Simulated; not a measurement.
# Energy profile

The step: Si₄H₁₀O ([OH][Si]([SiH3])([SiH3])[SiH3]) + CH₆OSi ([CH3][O][SiH3]) → Si₅H₁₂O ([SiH3][O][Si]([SiH3])([SiH3])[SiH3]) + CH₄O ([CH3][OH]); bonds formed: Si1–O5, O2–H4; bonds broken: Si1–O2, H4–O5 (atoms numbered as in the saddle structure below).

Si1  (-1.034, -0.061, -2.015)
O2  (-2.317, 0.714, -0.998)
C3  (-2.972, 1.926, -1.332)
H4  (-1.599, 0.578, -0.151)
O5  (-0.490, -0.071, -0.115)
Si6  (0.836, -0.479, 0.769)
Si7  (2.389, -1.688, -0.511)
Si8  (1.921, 1.435, 1.586)
Si9  (0.233, -1.810, 2.604)
H10  (-0.930, -1.540, -2.037)
H11  (-1.858, 0.200, -3.256)
H12  (0.193, 0.714, -2.337)
H13  (-2.318, 2.783, -1.152)
H14  (-3.875, 2.012, -0.728)
H15  (-3.238, 1.888, -2.389)
H16  (1.820, -2.971, -1.008)
H17  (3.551, -1.997, 0.370)
H18  (2.879, -0.903, -1.677)
H19  (3.061, 1.038, 2.457)
H20  (0.983, 2.267, 2.393)
H21  (2.444, 2.281, 0.477)
H22  (-0.403, -3.082, 2.162)
H23  (-0.726, -1.094, 3.491)
H24  (1.450, -2.138, 3.398)
(Å)

Electronic energies by CCSD(T) at an estimated basis limit (MP2 extrapolated from triple and quadruple zeta, plus CCSD(T) − MP2 in triple zeta), on PBE0-D4/def2-TZVP structures; CH₁₆O₂Si₅, closed shell; no counterpoise correction. Computed with an electronic-structure code (basis: def2-TZVPP and def2-QZVPP); correlated methods freeze the cores. Extrapolation: Hartree–Fock as exp(−7.88 √X), correlation as X^−2.97.

**Question.** Give the profile in kJ/mol, counted from the separated reactants. (Judge from chemistry; the value comes from the calculation.)

**Answer.** The calculation gives:
| point | kJ/mol |
| --- | --- |
| separated: CH₆OSi (linked as [CH3][O][SiH3]; Si1, O2, C3, H10, H11, H12, H13, H14, H15; singlet) + Si₄H₁₀O (linked as [OH][Si]([SiH3])([SiH3])[SiH3]; H4, O5, Si6, Si7, Si8, Si9, H16, H17, H18, H19, H20, H21, H22, H23, H24; singlet) | 0.0 |
| start structure | -35.6 |
| saddle | 80.4 |
| end structure | -37.6 |
| separated: Si₅H₁₂O (linked as [SiH3][O][Si]([SiH3])([SiH3])[SiH3]; Si1, O5, Si6, Si7, Si8, Si9, H10, H11, H12, H16, H17, H18, H19, H20, H21, H22, H23, H24; singlet) + CH₄O (linked as [CH3][OH]; O2, C3, H4, H13, H14, H15; singlet) | -19.4 |

No T1 diagnostic of these runs exceeds 0.014.

For scale, one of the runs: CCSD(T)/def2-TZVPP, 527 basis functions, launched by `dft run in.yaml --threads 4 --pin off --events-out ev --progress --plain --max-ram 41984MiB --backend cuda --devices 0, --max-vram 37GiB`. The run took 45 s on 4 CPU threads of an AMD EPYC 7R13 and a share of one NVIDIA H100 (shared host), with 2.5 GiB of host memory at its peak.
